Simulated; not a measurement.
Values are calculated unless marked as measured or tabulated.
The beryllium ion Be3+, 1 electrons, occupied as 1s1.

Code: a radial shooting solver on a logarithmic mesh with Libxc functionals. Model: non-relativistic Kohn-Sham, PBE, spin-polarised, spherical densities, point nucleus; open shells are filled with parallel spins first.

Energy parts (eV):
part                    energy
total                 -217.167
kinetic                216.998
electron-nucleus      -434.669
Hartree                 33.846
exchange-correlation   -33.342

Orbitals (lengths in bohr, moments of r in powers of bohr; r(90%) holds 90 % of the orbital's charge):
orbital  occ.  eigenvalue (eV)  r(90%)
1s up       1        -192.5225   0.673

The highest occupied level is 1s up at -192.52 eV. The electron density at the nucleus is 20.57 e/bohr^3. Summed over all electrons, <r^2> = 0.1912 bohr^2, which gives a Langevin (diamagnetic) susceptibility term of -0.151 x 10^-6 cm^3/mol.

Run time: the calculation behind this took 0.05 s of wall time on one thread of Intel Xeon Platinum 8488C. The host was shared, so the time is rough.
